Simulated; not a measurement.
The carbon ion C+, configuration [He] 2s2 2p0.5 3s0.5 (fractional occupations, a model configuration). Method: scalar-relativistic Kohn-Sham, PBEsol, spin-polarised, spherical densities, finite nucleus; open shells are filled with parallel spins first; Fermi nuclear charge, rms radius 2.4702 fm; computed with a radial shooting solver on a logarithmic mesh with Libxc functionals.

Local quantities along the radius. ELF = 1/(1 + alpha^2) is the electron localisation function; alpha = (tau - tau_W)/tau_unif compares the Pauli kinetic energy density with that of the uniform gas (summed over spins). tau is taken from the large components.

r (bohr)    ELF      alpha
0.01908   1.000  0.0005330
0.02151   1.000  0.0005563
0.02426   1.000  0.0005842
0.02735   1.000  0.0006177
0.03083   1.000  0.0006585
0.03449   1.000  0.0007047
0.03889   1.000  0.0007656
0.04384   1.000  0.0008417
0.04943   1.000  0.0009381
0.05529   1.000   0.001053
0.06234   1.000   0.001212
0.07029   1.000   0.001423
0.07925   1.000   0.001709
0.08936   1.000   0.002106
0.09995   1.000   0.002626
0.1127    1.000   0.003429
0.1271    1.000   0.004637
0.1433    1.000   0.006515
0.1602    1.000   0.009291
0.1807    1.000    0.01420
0.2037    0.999    0.02278
0.2297    0.999    0.03852
0.259     0.995    0.06891
0.2896    0.985     0.1250
0.3266    0.941     0.2501
0.3682    0.784     0.5253
0.4151    0.441      1.126
0.4643    0.171      2.201
0.5236    0.063      3.841
0.5903    0.041      4.812
0.6656    0.062      3.904
0.7504    0.170      2.211
0.8394    0.445      1.116
0.9464    0.769     0.5475
1.067     0.909     0.3162
1.203     0.949     0.2319
1.346     0.956     0.2157
1.517     0.943     0.2469
1.711     0.890     0.3509
1.929     0.722     0.6206
2.175     0.372      1.300
2.432     0.126      2.638
2.743     0.049      4.409
3.092     0.051      4.300
3.486     0.151      2.374
3.9       0.484      1.032
4.397     0.865     0.3952
4.957     0.976     0.1577
5.589     0.995    0.06739
6.302     0.999    0.03051
7.049     1.000    0.01514
7.948     1.000   0.007434
8.961     1.000   0.003827
10.1      1.000   0.002079
11.3      1.000   0.001230

On this mesh the ELF has minima near r = 0.59, 2.7 bohr, which separate the shells, and maxima near 1.3 (0.96).

Run time: the run behind this took 0.12 s on one thread (processor not recorded).
